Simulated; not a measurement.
Gas-phase electronic energies from the program, PBE0-D4/def2-TZVP geometries. CBS: MP2 limit from def2 TZ/QZ plus the TZ coupled-cluster correction, frozen cores. DFT in def2-TZVPP. HSE06 is defined as in plane-wave codes. Elements past krypton have def2 core potentials. For Br, Ge, Sn outer-core shells are correlated without core-valence functions, which leaves a few kJ/mol of doubt a bond. Scalar relativity is left out up to krypton. One conformer a species, not always the lowest.

Reaction (redistribution): `[CH3][Sn]([F])([F])[SH]` + `[SH][Ge][Br]` → `[F][Sn]([F])([SH])[SH]` + `[CH3][Ge][Br]`

(1) Is it downhill or uphill in electronic energy at CCSD(T)/CBS, and by how much? (Best estimate.)

(2) What do these levels give: r2SCANh-D4, PBE, PBE0, r2SCANh, r2SCAN0, HSE06? (An estimate is asked.)

(3) What do rigid-rotor, harmonic-oscillator terms from PBE0-D4/def2-TZVP frequencies (298.15 K, 1 bar) make of the CCSD(T)/CBS value? (An estimate is asked.)

Largest T1 diagnostic among the species: 0.014.

## Answers

(1) The calculation gave: Uphill: ΔE = +13.1 kcal/mol.

(2) Computed: r2SCANh-D4 13.9, PBE 14.7, PBE0 13.8, r2SCANh 14.0, r2SCAN0 13.6, HSE06 13.8 kcal/mol.

(3) The program gave: ΔZPE = -0.6 kcal/mol, ΔH = +12.6 kcal/mol, ΔS = -6 J/(mol·K), ΔG = +12.9 kcal/mol. Modes under 50 cm⁻¹ make the entropy rough.

Leaving LDA and LC-ωPBE aside and taking each functional with its dispersion term where it has one, the values, not all of them listed here, spread over 2.3 kcal/mol, from ωB97X-V to BLYP-D4. From PBE to PBE0 (25 % exact exchange), in def2-TZVPP and without D4, ΔE moves by −0.9 kcal/mol. In def2-TZVPP, CCSD(T) changes the Hartree–Fock value by +2.0 kcal/mol (the triples alone add +0.6 kcal/mol) and MP2 changes it by +2.6 kcal/mol.

Wall-clock times of runs on species here (4 to 9 atoms): BLYP-D4/def2-TZVPP single point (4 runs), 1.6 to 2.4 s each; r2SCANh-D4/def2-TZVPP single point (4 runs), 4.5 to 7 s each; PBE0-D4/def2-TZVP relaxation (4 runs), 21 s to 3.1 min each; PBE0-D4/def2-TZVP vibrational analysis (4 runs), 2.1 to 3.1 min each. They ran on 2 to 4 threads of AMD EPYC 7R13 (where recorded). Some hosts were shared, and the program was a development build.
